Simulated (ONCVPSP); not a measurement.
## Pseudopotential generation for Zn: ONCV, LDA (Perdew-Wang 92), scalar-relativistic.

The input file (ONCVPSP 4.0.1):

```
# ATOM AND REFERENCE CONFIGURATION
# atsym  z   nc   nv     iexc    psfile
  Zn 30.00    4    3  -001012      upf
#
#   n    l    f
    1    0    2.00
    2    0    2.00
    2    1    6.00
    3    0    2.00
    3    1    6.00
    3    2   10.00
    4    0    2.00
#
# PSEUDOPOTENTIAL AND OPTIMIZATION
# lmax
    2
#
#   l,   rc,      ep,       ncon, nbas, qcut
    0    2.00    0.00    3    8    2.60
    1    0.95    0.00    3    6   17.10
    2    0.70    0.00    4    8   13.60
#
# LOCAL POTENTIAL
# lloc, lpopt,  rc(5),   dvloc0
    4    5    0.55    0.00
#
# VANDERBILT-KLEINMAN-BYLANDER PROJECTORs
# l, nproj, debl
    0    1    2.10
    1    1    0.50
    2    1    1.40
#
# MODEL CORE CHARGE
# icmod, fcfact, rcfact
    3    3.00    1.40
#
# LOG DERIVATIVE ANALYSIS
# epsh1, epsh2, depsh
   -5.00    5.00    0.04
#
# OUTPUT GRID
# rlmax, drl
    6.00    0.01
#
# TEST CONFIGURATIONS
# ncnf
    4
# nvcnf
#   n    l    f
    3
    3    1    6.00
    3    2   10.00
    4    0    1.00
#
    3
    3    1    6.00
    3    2   10.00
    4    0    0.00
#
    3
    3    1    6.00
    3    2    9.00
    4    0    0.00
#
    4
    3    1    6.00
    3    2   10.00
    4    0    0.00
    4    1    1.00
#
```

Command:

```bash
oncvpsp.x < Zn.dat > Zn.out
```

The program printed (shortened: citation, most of the input echo, consistency checks and plot data are left out):

```
ONCVPSP  (Optimized Norm-Conservinng Vanderbilt PSeudopotential)
scalar-relativistic version 4.0.1

#   n    l    f        energy (Ha)
    1    0    2.00    -3.4938345E+02
    2    0    2.00    -4.2488552E+01
    2    1    6.00    -3.6876196E+01
    3    0    2.00    -4.7269578E+00
    3    1    6.00    -3.0598744E+00
    3    2   10.00    -3.8309772E-01
    4    0    2.00    -2.2856357E-01

Reference configufation results
  iterations    31
  all-electron total energy (Ha)   -1.79332020D+03

Begin loop to  construct optimized pseudo wave functions
and semi-local pseudopoentials for all angular momenta

Calculating optimized projector #   1

 for l=   0

    Fraction of norm inside rc  0.310181
    Optimizing pswf for qcut=   2.60 a_B^-1,  ecut=   3.39 Ha
    Residual kinetic energy error=  4.87D-03 Ha

    Energy error per electron        Cutoff
         Ha          eV             Ha
         0.01000     0.27211        2.54
         0.00100     0.02721       15.49
         0.00010     0.00272       48.76
         0.00001     0.00027       99.43

Calculating optimized projector #   1

 for l=   1

    Fraction of norm inside rc  0.813177
    Optimizing pswf for qcut=  17.11 a_B^-1,  ecut= 146.40 Ha
    Residual kinetic energy error=  3.46D-08 Ha

    Energy error per electron        Cutoff
         Ha          eV             Ha
         0.01000     0.27211       38.32
         0.00100     0.02721       47.88
         0.00010     0.00272       85.53
         0.00001     0.00027      104.84

Calculating optimized projector #   1

 for l=   2

    Fraction of norm inside rc  0.428236
    Optimizing pswf for qcut=  13.61 a_B^-1,  ecut=  92.58 Ha
    Residual kinetic energy error=  3.73D-02 Ha

    Energy error per electron        Cutoff
         Ha          eV             Ha
         0.01000     0.27211      181.49
         0.00100     0.02721      458.98
         0.00010     0.00272      533.77
         0.00001     0.00027      817.17

Construct Vanderbilt / Kleinmman-Bylander projectors

Model core correction analysis
  based on d2Exc/dn_idn_j

d2excae - all-electron derivatives

   -3.803384D-02   -2.934995D-02   -2.504474D-03
   -2.935011D-02   -2.683260D-02   -6.405063D-03
   -2.504428D-03   -6.403996D-03   -3.040389D-02

d2excps - pseudofunction derivatives with no core correction

   -4.439730D-02   -3.649994D-02   -2.756453D-03
   -3.650018D-02   -3.232054D-02   -6.671603D-03
   -2.756423D-03   -6.670566D-03   -3.002182D-02

rms 2nd derivative error    4.387762E-03

rmatch, rhocmatch    0.3383   91.0376

Teter function model core charge with specified parameters

d2excps - pseudofunction derivatives with core correction

   -4.186153D-02   -3.442518D-02   -2.717550D-03
   -3.442539D-02   -3.054901D-02   -6.642378D-03
   -2.717518D-03   -6.641339D-03   -3.002105D-02

rms 2nd derivative error    2.987555E-03

Pseudoatom total energy -174.855039

Diagnostic tests using Vanderbilt-Kleinman-Bylander pseudopotentials
  1 or more projectors used as specified by nproj input data

   l    rcore       rmatch      e in        delta e   norm test  slope test

   0   2.0114027   2.0724733  -0.2285636   0.0000919   1.0001091   0.9234684

   1   0.9522510   0.9811634  -3.0598744  -0.0000432   0.9999876   1.0000183

   2   0.7018664   0.7231765  -0.3830977   0.0000732   1.0000260   1.0000114

 Testing for bound ghosts
   n   l    E NL Schr. Eq   E Basis Diag.   E Cutoff

       0                      -16.820497     46.09  WARNING - GHOST(-)
   1   0       -0.228472       -0.220650     46.09

   2   1       -3.059918       -3.059406    109.71

   3   2       -0.383024       -0.290957    522.31

 Testing for highly-localized positive-energy ghosts
       l    <radius>/rc     E Basis Diag.   E Cutoff

       0        0.952209        0.899872     46.09  WARNING - GHOST(+)

Test configuration 0

   n   l     f        eae           eps        diff
   1   0  2.0000 -349.38344836
   2   0  2.0000  -42.48855167
   2   1  6.0000  -36.87619621
   3   0  2.0000   -4.72695777
   3   1  6.0000   -3.05987436   -3.05991760   -4.32D-05
   3   2 10.0000   -0.38309772   -0.38302447    7.32D-05
   4   0  2.0000   -0.22856357   -0.22847166    9.19D-05

    Total energies and differences
      AE_ref= -1.79332020D+03  AE_tst= -1.79332020D+03  dif=  0.00D+00
      PS_ref= -1.74855039D+02  PS_tst= -1.74855039D+02  dif=  1.42D-13
      PSP excitation error= -1.42D-13

Test configuration 1

   n   l     f        eae           eps        diff
   1   0  2.0000 -349.74329990
   2   0  2.0000  -42.84098997
   2   1  6.0000  -37.22927650
   3   0  2.0000   -5.08534615
   3   1  6.0000   -3.41867902   -3.41737524    1.30D-03
   3   2 10.0000   -0.73944773   -0.73851760    9.30D-04
   4   0  1.0000   -0.52704220   -0.52725757   -2.15D-04

    Total energies and differences
      AE_ref= -1.79332020D+03  AE_tst= -1.79294594D+03  dif=  3.74D-01
      PS_ref= -1.74855039D+02  PS_tst= -1.74480774D+02  dif=  3.74D-01
      PSP excitation error= -4.11D-06

Test configuration 2

   n   l     f        eae           eps        diff
   1   0  2.0000 -350.15965261
   2   0  2.0000  -43.24567287
   2   1  6.0000  -37.63496647
   3   0  2.0000   -5.49784886
   3   1  6.0000   -3.83154102   -3.83218788   -6.47D-04
   3   2 10.0000   -1.14754769   -1.14894588   -1.40D-03

    Total energies and differences
      AE_ref= -1.79332020D+03  AE_tst= -1.79225640D+03  dif=  1.06D+00
      PS_ref= -1.74855039D+02  PS_tst= -1.73789833D+02  dif=  1.07D+00
      PSP excitation error= -1.41D-03

Test configuration 3

   n   l     f        eae           eps        diff
   1   0  2.0000 -350.95085343
   2   0  2.0000  -44.05598746
   2   1  6.0000  -38.44329556
   3   0  2.0000   -6.26701871
   3   1  6.0000   -4.59331638   -4.59620471   -2.89D-03
   3   2  9.0000   -1.87682394   -1.87905905   -2.24D-03

    Total energies and differences
      AE_ref= -1.79332020D+03  AE_tst= -1.79075350D+03  dif=  2.57D+00
      PS_ref= -1.74855039D+02  PS_tst= -1.72285049D+02  dif=  2.57D+00
      PSP excitation error= -3.29D-03

Test configuration 4

   n   l     f        eae           eps        diff
   1   0  2.0000 -349.81021230
   2   0  2.0000  -42.90411949
   2   1  6.0000  -37.29254549
   3   0  2.0000   -5.15237477
   3   1  6.0000   -3.48573428   -3.48540759    3.27D-04
   3   2 10.0000   -0.80433023   -0.80450707   -1.77D-04
   4   1  1.0000   -0.32886562   -0.32976198   -8.96D-04

    Total energies and differences
      AE_ref= -1.79332020D+03  AE_tst= -1.79270988D+03  dif=  6.10D-01
      PS_ref= -1.74855039D+02  PS_tst= -1.74244796D+02  dif=  6.10D-01
      PSP excitation error=  7.74D-05
```

Note: ghosts flagged at negative energy: s at -457.7 eV; GHOST(+) flagged for s at 24.5 eV. A true bound ghost makes a file unfit for plane-wave use.

The run took about 1.8 s on one core of a shared server CPU.
